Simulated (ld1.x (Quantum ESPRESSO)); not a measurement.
**Building the ultrasoft potential for promethium (PW91, scalar-relativistic).**

The input file (ld1.x (Quantum ESPRESSO) 7.5):

```
&input
   title='Pm', zed=61., rel=1, dft='PW91', iswitch=3,
   config='[Xe] 4f4 5d1 6s0 6p0',
   nld=3, rlderiv=4.40, eminld=-3.0, emaxld=5.0, deld=0.02
 /
 &inputp
   pseudotype=3, tm=.true., lloc=-1, rcloc=3.05,
   nlcc=.false.,
   which_augfun='PSQ', rmatch_augfun=3.45,
   file_pseudopw='Pm.UPF', file_wfcaegen='ae.wfc', file_wfcncgen='nc.wfc', file_beta='beta', file_chi='chi', file_wfcusgen='us.wfc'
 /
6
6S  1  0   0.00   0.00  3.10  3.60  0.0
6S  1  0   0.00  -0.65  3.10  3.60  0.0
6P  2  1   0.00   0.00  3.05  3.80  0.0
6P  2  1   0.00   0.05  3.05  3.80  0.0
5D  3  2   1.00   0.00  3.55  4.05  0.0
5D  3  2   0.00  -0.05  3.55  4.05  0.0
 &test
   configts(1)='5d1 6s0 6p0'
 /
```

Command:

```bash
ld1.x < Pm.in > Pm.out
```

Output (shortened: banner, matrices, multipoles, cross overlaps and the repeated all-electron block are left out):

```
Program LD1 v.7.5
     --------------------------- All-electron run ----------------------------

     Pm
     scalar relativistic calculation

     atomic number is 61.00
     dft =PW91   lsd =0 sic =0 latt =0  beta=0.20 tr2=1.0E-14
     Exchange-correlation= PW91
                           (   1   4   2   2   0   0   0)
     mesh =1259 r(mesh) = 100.89962 a.u. xmin = -7.00 dx = 0.01250
     1 Ry =  13.60569312 eV, c = 137.03599908

     n l     nl                  e(Ry)          e(Ha)          e(eV)
     1 0     1S 1( 2.00)     -3311.0099     -1655.5050    -45048.5851
     2 0     2S 1( 2.00)      -539.5690      -269.7845     -7341.2107
     2 1     2P 1( 6.00)      -482.0066      -241.0033     -6558.0333
     3 0     3S 1( 2.00)      -118.8699       -59.4350     -1617.3074
     3 1     3P 1( 6.00)      -100.7984       -50.3992     -1371.4324
     4 0     4S 1( 2.00)       -24.8251       -12.4125      -337.7621
     4 1     4P 1( 6.00)       -18.8838        -9.4419      -256.9268
     3 2     3D 1(10.00)       -76.0253       -38.0126     -1034.3762
     5 0     5S 1( 2.00)        -4.3074        -2.1537       -58.6047
     5 1     5P 1( 6.00)        -2.8412        -1.4206       -38.6568
     4 2     4D 1(10.00)       -10.4895        -5.2448      -142.7170
     4 3     4F 1( 4.00)        -1.5346        -0.7673       -20.8788
     5 2     5D 1( 1.00)        -1.1140        -0.5570       -15.1562
     6 0     6S 1( 0.00)        -1.0664        -0.5332       -14.5096
     6 1     6P 1( 0.00)        -0.7782        -0.3891       -10.5877

     final scf error:  7.4E-15 reached in  37 iterations

     Etot =  -20042.068183 Ry,  -10021.034091 Ha, -272686.229245 eV

     Ekin =   21378.438037 Ry,   10689.219018 Ha,  290868.467378 eV
     Encl =  -48647.410043 Ry,  -24323.705022 Ha, -661881.732277 eV
     Eh   =    7685.341086 Ry,    3842.670543 Ha,  104564.392361 eV
     Exc  =    -458.437262 Ry,    -229.218631 Ha,   -6237.356708 eV

     normalization and overlap integrals

     s(1S/1S) =  1.000000  <r> =   0.0232  <r2> =    0.0007  r(max) =   0.0148
     s(2S/2S) =  1.000000  <r> =   0.0990  <r2> =    0.0116  r(max) =   0.0843
     s(2P/2P) =  1.000000  <r> =   0.0871  <r2> =    0.0093  r(max) =   0.0673
     s(3S/3S) =  1.000000  <r> =   0.2605  <r2> =    0.0775  r(max) =   0.2379
     s(3P/3P) =  1.000000  <r> =   0.2588  <r2> =    0.0776  r(max) =   0.2350
     s(4S/4S) =  1.000000  <r> =   0.5919  <r2> =    0.3953  r(max) =   0.5497
     s(4P/4P) =  1.000000  <r> =   0.6263  <r2> =    0.4460  r(max) =   0.5779
     s(3D/3D) =  1.000000  <r> =   0.2362  <r2> =    0.0657  r(max) =   0.1924
     s(5S/5S) =  1.000000  <r> =   1.4144  <r2> =    2.2470  r(max) =   1.2701
     s(5P/5P) =  1.000000  <r> =   1.6383  <r2> =    3.0368  r(max) =   1.4393
     s(4D/4D) =  1.000000  <r> =   0.6847  <r2> =    0.5437  r(max) =   0.6000
     s(4F/4F) =  1.000000  <r> =   0.9512  <r2> =    1.1796  r(max) =   0.6229
     s(5D/5D) =  1.000000  <r> =   2.4441  <r2> =    6.9539  r(max) =   1.9672
     s(6S/6S) =  1.000000  <r> =   3.5620  <r2> =   14.1520  r(max) =   3.2031
     s(6P/6P) =  1.000000  <r> =   4.2930  <r2> =   20.4821  r(max) =   3.9615

     ------------------------ End of All-electron run ------------------------

     --------------------- Generating US pseudopotential ---------------------

      Generating local potential from pseudized AE potential:
      Matching radius rcloc =   3.0500

      Local pseudo, rcloc= 3.047 Estimated cut-off energy=     2.48 Ry
      Wfc-us  6S rcutus= 3.630  Estimated cut-off energy=     3.57 Ry
      Wfc-us  6S rcutus= 3.630  Estimated cut-off energy=     4.38 Ry
      Wfc-us  6P rcutus= 3.816  Estimated cut-off energy=     5.08 Ry
      Wfc-us  6P rcutus= 3.816  Estimated cut-off energy=     6.68 Ry
      Wfc-us  5D rcutus= 4.011  Estimated cut-off energy=     7.51 Ry
      Wfc-us  5D rcutus= 4.011  Estimated cut-off energy=     6.53 Ry

     Q pseudized with Bessel functions
     Expected ecutrho=     119.3867 due to l1=  1   l2=  2

     ------------------- End of pseudopotential generation -------------------

     Computing logarithmic derivative in   4.40568
     Computing logarithmic derivative in   4.40568
     Computing the partial wave expansion
     R is outside the sphere for l=    0 j= 0.00
     R is outside the sphere for l=    0 j= 0.00
     R is outside the sphere for l=    1 j= 0.00
     R is outside the sphere for l=    1 j= 0.00
     R is outside the sphere for l=    2 j= 0.00
     R is outside the sphere for l=    2 j= 0.00

     ---------------------- Testing the pseudopotential ----------------------

     Pm
     scalar relativistic calculation

     atomic number is 61.00   valence charge is  3.00
     dft =PW91   lsd =0 sic =0 latt =0  beta=0.20 tr2=1.0E-14
     mesh =1259 r(mesh) = 100.89962 xmin = -7.00 dx = 0.01250

     n l     nl             e AE (Ry)        e PS (Ry)    De AE-PS (Ry)
     3 2     5D   1( 1.00)       -1.11396       -1.11396        0.00000
     1 0     6S   1( 0.00)       -1.06644       -1.06644        0.00000
     2 1     6P   1( 0.00)       -0.77818       -0.77818        0.00000

     eps = 6.1E-15  iter =  2

     Etot =  -20042.068183 Ry,  -10021.034091 Ha, -272686.229245 eV
     Etotps =    -1.393093 Ry,      -0.696546 Ha,     -18.953994 eV

     Ekin =       0.742249 Ry,       0.371125 Ha,      10.098818 eV
     Encl =      -3.200874 Ry,      -1.600437 Ha,     -43.550115 eV
     Ehrt =       0.375834 Ry,       0.187917 Ha,       5.113487 eV
     Ecxc =      -0.334224 Ry,      -0.167112 Ha,      -4.547346 eV
     Epseu=       1.023922 Ry,       0.511961 Ha,      13.931162 eV

     ---------------------- End of pseudopotential test ----------------------
```

Generation and configuration tests took about 2.5 s on one core of a shared server CPU.

Transferability test of the new file with ld1.x, input:

```
&input
   title='Pm', zed=61., rel=1, dft='PW91', iswitch=2,
   config='[Xe] 4f4 5d1 6s0 6p0'
 /
 &test
   file_pseudo='Pm.UPF', nconf=8,
   configts(1)='5d1 6s0 6p0',
   configts(2)='5d1 6s2 6p0',
   configts(3)='5d1 6s1 6p0',
   configts(4)='5d1 6s1.5 6p0',
   configts(5)='5d0 6s2 6p1',
   configts(6)='5d1.5 6s1.5 6p0',
   configts(7)='5d1 6s0 6p1',
   configts(8)='5d0 6s2 6p0'
 /
```

```bash
ld1.x < Pm.test.in > Pm.test.out
```

Pseudopotential blocks of its output, shortened (energy terms left out):

```
     ---------------------- Testing the pseudopotential ----------------------

     n l     nl             e AE (Ry)        e PS (Ry)    De AE-PS (Ry)
     3 2     5D   1( 1.00)       -1.11396       -1.11396        0.00000
     1 0     6S   1( 0.00)       -1.06644       -1.06644        0.00000
     2 1     6P   1( 0.00)       -0.77818       -0.77818        0.00000

     eps = 8.0E-15  iter =  3

     Etot =  -20042.068183 Ry,  -10021.034091 Ha, -272686.229245 eV
     Etotps =    -1.393093 Ry,      -0.696546 Ha,     -18.953994 eV

     ---------------------- End of pseudopotential test ----------------------
```

The test run then stopped with an error in chargeps: “negative rho”.
